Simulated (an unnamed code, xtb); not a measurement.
Molecule: LiOH (charge 0, singlet). SMILES: [Li][OH]

Atoms: Li1, O2, H3. Bonds: Li1-O2, O2-H3.

Optimised bond lengths (Å) and angles (degrees) at several levels: GFN1-xTB with xtb; HF/def2-TZVP with the unnamed code; SVWN5/def2-TZVP with the unnamed code; r2SCAN/def2-TZVP with the unnamed code; B3LYP-D3(BJ)/def2-TZVP with the unnamed code.

```tsv
coordinate	GFN1-xTB	HF/def2-TZVP	SVWN5/def2-TZVP	r2SCAN/def2-TZVP	B3LYP-D3(BJ)/def2-TZVP
Li1-O2	1.539	1.572	1.563	1.580	1.573
O2-H3	0.955	0.932	0.960	0.951	0.951
Li1-O2-H3	180.0	180.0	180.0	180.0	180.0
```
